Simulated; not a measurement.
Values are calculated unless marked as measured or tabulated.
Md2+, 99 electrons, occupied as [Rn] 5f(up 6.75, down 6.25) (fractional occupations, a model configuration). Code: a radial shooting solver on a logarithmic mesh with Libxc functionals. Model: scalar-relativistic Kohn-Sham, PBE, spin-polarised, spherical densities, point nucleus.

Unscreened Slater integrals over Kohn-Sham orbitals (hartree). They are taken over the spin-up orbitals.

| integral | value |
|---|---|
| F0(5f,5f) | 0.85242 |
| F2(5f,5f) | 0.41747 |
| F4(5f,5f) | 0.27128 |
| F6(5f,5f) | 0.19881 |
| F0(5f,6p) | 0.65458 |
| F2(5f,6p) | 0.27940 |
| G2(5f,6p) | 0.17872 |
| G4(5f,6p) | 0.13145 |
| F0(5f,6s) | 0.77510 |
| G3(5f,6s) | 0.23624 |
| F0(6p,6p) | 0.57315 |
| F2(6p,6p) | 0.31228 |
| F0(6p,6s) | 0.63512 |
| G1(6p,6s) | 0.38045 |
| F0(6s,6s) | 0.73337 |

Derived for the open shells (J is the average intra-shell exchange parameter used in DFT+U). 5f: F4/F2 = 0.650, F6/F2 = 0.476, J = (286 F2 + 195 F4 + 250 F6)/6435 = 0.03450 hartree.

Run time: the calculation behind this took 0.34 s of wall time on one thread (processor not recorded).
